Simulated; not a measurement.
Ts, 117 electrons, occupied as [Rn] 5f14 6d10 7s2 7p4.75 6f0.25 (fractional occupations, a model configuration). Method: scalar-relativistic Kohn-Sham, SCAN, spin-polarised, spherical densities, finite nucleus; open shells are filled with parallel spins first (spin-orbit coupling, left out, can overturn this in heavy ions); meta-GGA in the generalised Kohn-Sham scheme; Fermi nuclear charge, rms radius 6.13 fm (estimated from 0.836 A^(1/3) + 0.57 fm); computed with a radial shooting solver on a logarithmic mesh with Libxc functionals.

Radial electron density D(r) = 4 pi r^2 rho(r):

```
   r/bohr * D(r) (the largest magnitude, 242, reaches the edge; | marks zero)
 0.002112 |                                  *
 0.003125 |                                        *
 0.004662 |                                           *
 0.006956 |                                       *
  0.01029 |                                   *
  0.01536 |                                       *
  0.02291 |                                                    *
  0.03418 |                                                     *
  0.05058 |                                            *
  0.07546 |                                                      *
   0.1126 |                                              *
   0.1666 |                                         *
   0.2485 |                                    *
   0.3708 |                  *
   0.5487 |                *
   0.8186 |       *
    1.221 |   *
    1.807 | *
    2.696 |*
    4.022 *
    5.952 *
     8.88 *
    19.61 *
    29.25 *
    43.63 *
    64.57 *
```

D(r) has 6 maxima, at r = 0.00448, 0.0287, 0.0851, 0.199, 0.453, 40.9 bohr, and minima at 0.0112, 0.0514, 0.144, 0.371 bohr, inside which lie 1.76, 10.41, 30.25, 62.69 electrons.

Timing: the run behind this needed 0.79 s of wall time on one thread of Arm Neoverse V2. The host was shared with other jobs.
